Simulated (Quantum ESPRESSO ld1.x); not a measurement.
Input file for ld1.x (Quantum ESPRESSO 7.5):

```
 &input
    zed=96.0,
    iswitch=1,
    rel=2,
    dft='OLYP',
    config='[Hg] 5f6 6p5 6d1 7s0 7p0',
    rel_dist='average',
    verbosity='high',
    lsmall=.true.,
    prefix='ld1',
    max_out_wfc=37,
    file_charge='ld1.rho',
 /
```

It prints (banner and zero overlaps left out):

```
     Program LD1 v.7.5 starts

     Message from routine set_dft_from_name:
     OPTX untested! please test
     Message from routine set_dft_from_name:
     OPTX untested! please test
     --------------------------- All-electron run ----------------------------

     dirac relativistic calculation

     atomic number is 96.00
     dft =OLYP   lsd =0 sic =0 latt =0  beta=0.20 tr2=1.0E-14
     Exchange-correlation= OLYP
                           (   0   3   6   3   0   0   0)
     mesh =2147 r(mesh) =  99.84828 a.u. xmin = -8.00 dx = 0.00800
     1 Ry =  13.60569312 eV, c = 137.03599908

     n l j   nl                  e(Ry)          e(Ha)          e(eV)
     Spin orbit split results
     1 0 0.5 1S 1( 2.00)   -9457.495694937   -4728.747847469-128675.7841374
     2 0 0.5 2S 1( 2.00)   -1798.865645372    -899.432822686 -24474.8139404
     2 1 0.5 2P 1( 2.00)   -1736.332550225    -868.166275113 -23624.0078378
     2 1 1.5 2P 1( 4.00)   -1387.707484443    -693.853742221 -18880.7221778
     3 0 0.5 3S 1( 2.00)    -463.023641617    -231.511820809  -6299.7575765
     3 1 0.5 3P 1( 2.00)    -434.753886789    -217.376943395  -5915.1279677
     3 1 1.5 3P 1( 4.00)    -353.489842701    -176.744921351  -4809.4743219
     4 0 0.5 4S 1( 2.00)    -123.525795069     -61.762897534  -1680.6540605
     4 1 0.5 4P 1( 2.00)    -110.661565586     -55.330782793  -1505.6273019
     4 1 1.5 4P 1( 4.00)     -88.994272374     -44.497136187  -1210.8287596
     3 2 1.5 3D 1( 4.00)    -309.825890080    -154.912945040  -4215.3959820
     3 2 2.5 3D 1( 6.00)    -293.751519117    -146.875759558  -3996.6930235
     5 0 0.5 5S 1( 2.00)     -30.650854021     -15.325427010   -417.0261138
     5 1 0.5 5P 1( 2.00)     -25.495206664     -12.747603332   -346.8799580
     5 1 1.5 5P 1( 4.00)     -20.076524257     -10.038262129   -273.1550280
     4 2 1.5 4D 1( 4.00)     -68.849543402     -34.424771701   -936.7457592
     4 2 2.5 4D 1( 6.00)     -64.924142580     -32.462071290   -883.3379602
     6 0 0.5 6S 1( 2.00)      -7.128324406      -3.564162203    -96.9857944
     5 2 1.5 5D 1( 4.00)     -12.565792063      -6.282896031   -170.9663107
     5 2 2.5 5D 1( 6.00)     -11.751839928      -5.875919964   -159.8919277
     4 3 2.5 4F 1( 6.00)     -38.373322678     -19.186661339   -522.0956525
     4 3 3.5 4F 1( 8.00)     -37.311762460     -18.655881230   -507.6523899
     5 3 2.5 5F 1( 2.57)      -3.636576285      -1.818288142    -49.4781409
     5 3 3.5 5F 1( 3.43)      -3.520805765      -1.760402882    -47.9030028
     6 1 0.5 6P 1( 1.67)      -5.537600180      -2.768800090    -75.3428887
     6 1 1.5 6P 1( 3.33)      -4.544533136      -2.272266568    -61.8315232
     6 2 1.5 6D 1( 0.40)      -2.653614467      -1.326807233    -36.1042641
     6 2 2.5 6D 1( 0.60)      -2.555251005      -1.277625503    -34.7659610
     7 0 0.5 7S 1( 0.00)      -2.443459092      -1.221729546    -33.2449546
     7 1 0.5 7P 1( 0.00)      -2.028130092      -1.014065046    -27.5941157
     7 1 1.5 7P 1( 0.00)      -1.836258259      -0.918129129    -24.9835664
     Averaged results
     1 0     1S 1( 2.00)   -9457.495694937   -4728.747847469-128675.7841374
     2 0     2S 1( 2.00)   -1798.865645372    -899.432822686 -24474.8139404
     2 1     2P 1( 6.00)   -1503.915839704    -751.957919852 -20461.8173978
     3 0     3S 1( 2.00)    -463.023641617    -231.511820809  -6299.7575765
     3 1     3P 1( 6.00)    -380.577857397    -190.288928699  -5178.0255372
     4 0     4S 1( 2.00)    -123.525795069     -61.762897534  -1680.6540605
     4 1     4P 1( 6.00)     -96.216703444     -48.108351722  -1309.0949404
     3 2     3D 1(10.00)    -300.181267502    -150.090633751  -4084.1742069
     5 0     5S 1( 2.00)     -30.650854021     -15.325427010   -417.0261138
     5 1     5P 1( 6.00)     -21.882751726     -10.941375863   -297.7300047
     4 2     4D 1(10.00)     -66.494302909     -33.247151454   -904.7010798
     6 0     6S 1( 2.00)      -7.128324406      -3.564162203    -96.9857944
     5 2     5D 1(10.00)     -12.077420782      -6.038710391   -164.3216809
     4 3     4F 1(14.00)     -37.766716839     -18.883358419   -513.8423596
     5 3     5F 1( 6.00)      -3.570421702      -1.785210851    -48.5780620
     6 1     6P 1( 5.00)      -4.875555484      -2.437777742    -66.3353117
     6 2     6D 1( 1.00)      -2.594596390      -1.297298195    -35.3012823
     7 0     7S 1( 0.00)      -2.443459092      -1.221729546    -33.2449546
     7 1     7P 1( 0.00)      -1.900215536      -0.950107768    -25.8537495

     final scf error:  4.7E-15 reached in  30 iterations

     Etot =  -62744.676883 Ry,  -31372.338442 Ha, -853684.818778 eV

     Ekin =   79019.223978 Ry,   39509.611989 Ha, 1075111.312264 eV
     Encl = -163649.939967 Ry,  -81824.969983 Ha,-2226570.862781 eV
     Eh   =   22940.472181 Ry,   11470.236091 Ha,  312121.024596 eV
     Exc  =   -1054.433076 Ry,    -527.216538 Ha,  -14346.292857 eV

     normalization and overlap integrals

     s(1S/1S) =  1.000000  <r> =   0.0128  <r2> =    0.0002  r(max) =   0.0075
     LC norm =  0.85871106 + SC norm =  0.14128894 =  1.00000000
     s(2S/2S) =  1.000000  <r> =   0.0528  <r2> =    0.0034  r(max) =   0.0450
     LC norm =  0.96642396 + SC norm =  0.03357604 =  1.00000000
     s(2P/2P) =  1.000000  <r> =   0.0425  <r2> =    0.0023  r(max) =   0.0327
     LC norm =  0.96631748 + SC norm =  0.03368252 =  1.00000000
     s(2P/2P) =  1.000000  <r> =   0.0533  <r2> =    0.0035  r(max) =   0.0416
     LC norm =  0.97205937 + SC norm =  0.02794063 =  1.00000000
     s(3S/3S) =  1.000000  <r> =   0.1378  <r2> =    0.0219  r(max) =   0.1284
     LC norm =  0.98840703 + SC norm =  0.01159297 =  1.00000000
     s(3P/3P) =  1.000000  <r> =   0.1292  <r2> =    0.0196  r(max) =   0.1186
     LC norm =  0.98845777 + SC norm =  0.01154223 =  1.00000000
     s(3P/3P) =  1.000000  <r> =   0.1485  <r2> =    0.0257  r(max) =   0.1369
     LC norm =  0.99015406 + SC norm =  0.00984594 =  1.00000000
     s(4S/4S) =  1.000000  <r> =   0.2983  <r2> =    0.1006  r(max) =   0.2858
     LC norm =  0.99571915 + SC norm =  0.00428085 =  1.00000000
     s(4P/4P) =  1.000000  <r> =   0.2960  <r2> =    0.0999  r(max) =   0.2813
     LC norm =  0.99582505 + SC norm =  0.00417495 =  1.00000000
     s(4P/4P) =  1.000000  <r> =   0.3336  <r2> =    0.1264  r(max) =   0.3172
     LC norm =  0.99647963 + SC norm =  0.00352037 =  1.00000000
     s(3D/3D) =  1.000000  <r> =   0.1277  <r2> =    0.0191  r(max) =   0.1060
     LC norm =  0.99025468 + SC norm =  0.00974532 =  1.00000000
     s(3D/3D) =  1.000000  <r> =   0.1334  <r2> =    0.0207  r(max) =   0.1103
     LC norm =  0.99066601 + SC norm =  0.00933399 =  1.00000000
     s(5S/5S) =  1.000000  <r> =   0.6128  <r2> =    0.4199  r(max) =   0.5872
     LC norm =  0.99856045 + SC norm =  0.00143955 =  1.00000000
     s(5P/5P) =  1.000000  <r> =   0.6341  <r2> =    0.4516  r(max) =   0.6015
     LC norm =  0.99866120 + SC norm =  0.00133880 =  1.00000000
     s(5P/5P) =  1.000000  <r> =   0.7133  <r2> =    0.5710  r(max) =   0.6728
     LC norm =  0.99889618 + SC norm =  0.00110382 =  1.00000000
     s(4D/4D) =  1.000000  <r> =   0.3285  <r2> =    0.1243  r(max) =   0.3047
     LC norm =  0.99669057 + SC norm =  0.00330943 =  1.00000000
     s(4D/4D) =  1.000000  <r> =   0.3395  <r2> =    0.1325  r(max) =   0.3146
     LC norm =  0.99684469 + SC norm =  0.00315531 =  1.00000000
     s(6S/6S) =  1.000000  <r> =   1.3154  <r2> =    1.9266  r(max) =   1.2259
     LC norm =  0.99962646 + SC norm =  0.00037354 =  1.00000000
     s(5D/5D) =  1.000000  <r> =   0.7858  <r2> =    0.7006  r(max) =   0.7172
     LC norm =  0.99909775 + SC norm =  0.00090225 =  1.00000000
     s(5D/5D) =  1.000000  <r> =   0.8128  <r2> =    0.7495  r(max) =   0.7406
     LC norm =  0.99914893 + SC norm =  0.00085107 =  1.00000000
     s(4F/4F) =  1.000000  <r> =   0.3246  <r2> =    0.1229  r(max) =   0.2639
     LC norm =  0.99718457 + SC norm =  0.00281543 =  1.00000000
     s(4F/4F) =  1.000000  <r> =   0.3299  <r2> =    0.1268  r(max) =   0.2681
     LC norm =  0.99724786 + SC norm =  0.00275214 =  1.00000000
     s(5F/5F) =  1.000000  <r> =   1.1194  <r2> =    1.4850  r(max) =   0.8973
     LC norm =  0.99953549 + SC norm =  0.00046451 =  1.00000000
     s(5F/5F) =  1.000000  <r> =   1.1435  <r2> =    1.5506  r(max) =   0.9118
     LC norm =  0.99955308 + SC norm =  0.00044692 =  1.00000000
     s(6P/6P) =  1.000000  <r> =   1.4412  <r2> =    2.3210  r(max) =   1.3174
     LC norm =  0.99968983 + SC norm =  0.00031017 =  1.00000000
     s(6P/6P) =  1.000000  <r> =   1.6419  <r2> =    3.0102  r(max) =   1.4973
     LC norm =  0.99975856 + SC norm =  0.00024144 =  1.00000000
     s(6D/6D) =  1.000000  <r> =   2.1370  <r2> =    5.1578  r(max) =   1.8583
     LC norm =  0.99985792 + SC norm =  0.00014208 =  1.00000000
     s(6D/6D) =  1.000000  <r> =   2.2160  <r2> =    5.5431  r(max) =   1.9187
     LC norm =  0.99986733 + SC norm =  0.00013267 =  1.00000000
     s(7S/7S) =  1.000000  <r> =   2.9001  <r2> =    9.3020  r(max) =   2.7065
     LC norm =  0.99991391 + SC norm =  0.00008609 =  1.00000000
     s(7P/7P) =  1.000000  <r> =   3.2667  <r2> =   11.7764  r(max) =   3.1008
     LC norm =  0.99993182 + SC norm =  0.00006818 =  1.00000000
     s(7P/7P) =  1.000000  <r> =   3.5815  <r2> =   14.1233  r(max) =   3.4406
     LC norm =  0.99994130 + SC norm =  0.00005870 =  1.00000000

     LC charge = 91.16481135 + SC charge =  0.83518866 = 92.00000000

     ------------------------ End of All-electron run ------------------------
```

Run on one thread of a shared host, so times are rough (Intel(R) Xeon(R) Processor @ 2.60GHz): 0.89 s of CPU time, 0.92 s wall, 30 iterations on 2147 mesh points.
